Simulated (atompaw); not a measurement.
**boron (B) PAW (atompaw): all-electron and pseudo phase curves**

B (Z = 5), PAW, made with atompaw 4.2.0.5 (LDA (PW92), non-relativistic). Core [He], reference 2s2 2p1. Waves: 2s (bound); 2s channel at 1.95 Ry; 2p (bound); 2p channel at 2.2 Ry; 3d channel at 0.15 Ry. Local part: troulliermartins scheme with l = 3 at 0 Ry, radius 2.60 bohr. Core correction: smooth core density matched at 1.50 bohr. Augmentation charge: sinc compensation charge, radius 2.20 bohr; PAW radius 2.70 bohr; waves and projectors: bloechl.

The phase is arctan(r·u′/u) with u = r·R(r), unwrapped; energies in Ry, scanned from -3 to 5 Ry. A pole is an energy at which the radial function vanishes at the test radius. The pseudo phase is shifted by a multiple of π to meet the all-electron one at the reference energy, and phase errors are pseudo minus all-electron; the curves can meet again beyond the range given. Levels narrower than the energy grid can be missing from the lists of poles.

Problem. For each channel, where are the poles, and over which energies does the pseudopotential scatter like the atom?

Solution.

```
channel  radius (bohr)  reference energy (Ry)  poles, all-electron  poles, pseudo  unbroken range about the reference energy with phases within 0.05 rad  phase error 1 Ry above the reference energy (rad)
      s           2.71                  -0.69                -0.18    -0.18, 4.89                                                        the whole range                                             -0.001
      p           2.71                  -0.27           0.26, 4.56     0.26, 4.66                                                        the whole range                                             +0.001
      d           2.71                   0.15                 2.88           2.94                                                              below 4.4                                             +0.008
```

Phases in the p channel:

```csv
E (Ry),all-electron,pseudo
-3.00,1.345,1.346
-2.76,1.334,1.334
-2.52,1.321,1.321
-2.28,1.305,1.306
-2.04,1.286,1.286
-1.80,1.262,1.262
-1.56,1.229,1.230
-1.32,1.184,1.184
-1.08,1.113,1.113
-0.84,0.983,0.984
-0.60,0.670,0.671
-0.36,-0.290,-0.290
-0.12,-1.188,-1.188
0.12,-1.484,-1.483
0.36,-1.621,-1.620
0.60,-1.712,-1.712
0.84,-1.792,-1.791
1.08,-1.878,-1.876
1.32,-1.989,-1.987
1.56,-2.161,-2.159
1.80,-2.477,-2.475
2.04,-3.071,-3.071
2.28,-3.745,-3.745
2.52,-4.135,-4.134
2.76,-4.334,-4.332
3.00,-4.449,-4.447
3.24,-4.524,-4.521
3.48,-4.577,-4.573
3.72,-4.617,-4.613
3.96,-4.649,-4.645
4.20,-4.677,-4.671
4.44,-4.701,-4.694
4.68,-4.723,-4.714
4.92,-4.744,-4.733
```

Cost: the atompaw run behind this took 0.26 s (wall time) on one thread (processor not recorded).
